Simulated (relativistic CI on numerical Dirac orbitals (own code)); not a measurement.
Radial parameters of Fr42+

Method of calculation: Dirac-Coulomb-Breit CI, orbitals from a KLI potential per configuration, model QED (radiative potential, 1s self-energy scaled to tabulated hydrogen-like ionisation energies), unscaled Slater integrals (own radial code, finite nucleus).

Slater integrals F^k, G^k are unscaled and averaged over j, outside the closed core [Ar] 3d10; ζ comes from projecting the Hamiltonian with its Breit term on Σ l·s of the shell.

- 4s²4p⁶4d⁹: ζ(4d) = 130320 cm⁻¹; <r>(4d) = 0.3445, <r^2>(4d) = 0.1358 (bohr units).
- 4s²4p⁶4d⁸4f: F^2(4d,4d) = 290270, F^4(4d,4d) = 197530, ζ(4d) = 130200, F^2(4d,4f) = 292640, F^4(4d,4f) = 190070, G^1(4d,4f) = 294560, G^3(4d,4f) = 205000, G^5(4d,4f) = 151200, ζ(4f) = 25761 cm⁻¹; <r>(4d) = 0.3448, <r^2>(4d) = 0.136, <r>(4f) = 0.3206, <r^2>(4f) = 0.1166 (bohr units).
- 4s²4p⁵4d¹⁰: ζ(4p) = 1.0895e+06 cm⁻¹; <r>(4p) = 0.3421, <r^2>(4p) = 0.1328 (bohr units).

(1) Give the Racah parameters of the d shell in 4s²4p⁶4d⁸4f.

Averages of the first 10 configurations, taken without configuration mixing, which lowers the lowest level and can move excited configurations by several eV; other configurations of the list can lie among them:

```
Configuration  Parity  States  Average energy above the lowest level (eV)
    4s²4p⁶4d⁹    even      10                                        18.1
  4s²4p⁶4d⁸4f     odd     630                                       305.6
   4s²4p⁵4d¹⁰     odd       6                                       348.2
    4s4p⁶4d¹⁰    even       2                                       631.9
  4s²4p⁵4d⁹4f    even     840                                       632.8
   4s4p⁶4d⁹4f     odd     280                                       916.7
  4s²4p⁶4d⁸5s    even      90                                       687.7
4s²4p⁶4d⁷4f5s     odd    3360                                       974.8
  4s²4p⁶4d⁸5p     odd     270                                       807.2
  4s²4p⁶4d⁸5d    even     450                                       946.9
```

## Answers

(1) B = F²/49 − 5F⁴/441 = 3684 cm⁻¹ and C = 35F⁴/441 = 15677 cm⁻¹.

Cost: the calculation behind this took 1.2 s of wall time on one thread of Arm Neoverse N1. The host was shared with other jobs, which can slow a run.
